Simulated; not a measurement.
Reactions of CH₂F₄OSn, SMILES `[F][SnH2][O]C(F)(F)F`.

Gas-phase electronic energies from the program, PBE0-D4/def2-TZVP geometries. CBS: MP2 limit from def2 TZ/QZ plus the TZ coupled-cluster correction, frozen cores. This one scheme is used for every species. Functionals use def2-TZVPP. Elements past krypton have def2 core potentials. For Br, Ge, Sn outer-core shells are correlated without core-valence functions, which leaves a few kJ/mol of doubt a bond. Scalar relativity is left out up to krypton. One conformer a species, not always the lowest.

```csv
reaction,PBE0-D4 (eV),B2PLYP (eV),CCSD(T)/CBS(def2) (eV)
`[F][SnH2][O]C(F)(F)F` + HBr → `[F][SnH2][Br]` + `OC(F)(F)F`,-0.75,-0.67,-0.66
`[F][SnH2][O]C(F)(F)F` + `F[Si](F)(S)Cl` → `[F][SnH]([Cl])[O]C(F)(F)F` + `F[SiH](F)S`,0.22,0.17,0.15
`[F][SnH2][O]C(F)(F)F` + `CNCF` → `C[NH][SnH2][F]` + `FCOC(F)(F)F`,0.76,0.78,0.76
`[F][SnH2][O]C(F)(F)F` + fluoromethane → `FCC(F)(F)F` + `[OH][SnH2][F]`,0.17,0.15,0.12
`[F][SnH2][O]C(F)(F)F` + `C=CCO` → `C=CCOC(F)(F)F` + `[OH][SnH2][F]`,0.10,0.09,0.08
`[F][SnH2][O]C(F)(F)F` + H₂O → `[OH][SnH2][F]` + `OC(F)(F)F`,0.12,0.11,0.18
`[F][SnH2][O]C(F)(F)F` + `O=C=[N][SnH3]` → `O=C=[N][SnH2][F]` + `FC(F)(F)[O][SnH3]`,-0.04,-0.04,-0.03
`[F][SnH2][O]C(F)(F)F` + `C=CCCF` → `C=[CH][SnH2][F]` + `FCCOC(F)(F)F`,1.11,1.14,1.14
`[F][SnH2][O]C(F)(F)F` + `C=CCN` → `[NH2][SnH2][F]` + `C=CCOC(F)(F)F`,0.32,0.33,0.34
`[F][SnH2][O]C(F)(F)F` + `F[CH2][GeH2][Cl]` → `[F][SnH]([F])[O]C(F)(F)F` + `[CH3][GeH2][Cl]`,-1.60,-1.68,-1.76
```

Largest T1 diagnostic: 0.016, for `O=C=[N][SnH2][F]`.

Wall times of runs on species here (2 to 13 atoms): PBE0-D4/def2-TZVPP single point (27 runs), 0.2 to 6.5 s each on 2 to 4 threads, plus one NVIDIA H100 GPU for 4 of the runs; PBE0-D4/def2-TZVP vibrational analysis (20 runs), 0.8 s to 2.8 min each on 2 to 4 threads. They ran on various AMD EPYC and Arm Neoverse processors (where recorded). Some hosts and some GPUs were shared, so the times are rough. The program was a development build.
